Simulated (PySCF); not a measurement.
1-fluoro-1-methylcyclopropane (C₄H₇F), SMILES CC1(F)CC1. Heavy atoms are numbered as in [CH3:1][C:2]1([F:3])[CH2:4][CH2:5]1. Hydrogens are named by the atom that carries them.

The structure is a stationary point at PBE-D3(BJ)/def2-SVP.

Level of theory: PBE/def2-TZVP run with PySCF.

ESP charges are fitted to the potential on shells at 1.4 to 2.0 van der Waals radii. Atomic charges (e), one atom of each kind:

```csv
atom,Löwdin,IAO,meta-Löwdin,ESP fit
C1 (CH3),-0.27,-0.44,-0.35,-0.79
C2,-0.40,0.30,0.30,0.50
F3,0.15,-0.31,-0.30,-0.24
C4 (CH2),-0.21,-0.32,-0.26,-0.37
H on C1,0.13,0.15,0.12,0.21
H on C4,0.14,0.16,0.13,0.16
```

Computed Mayer and Wiberg (Löwdin basis) orders of the bonds:
```
bond   Mayer  Wiberg
-----  -----  ------
C1–C2   1.01    1.25
C2–F3   1.07    1.61
C2–C4   0.95    1.21
C2–C5   0.95    1.21
C4–C5   0.99    1.26
```
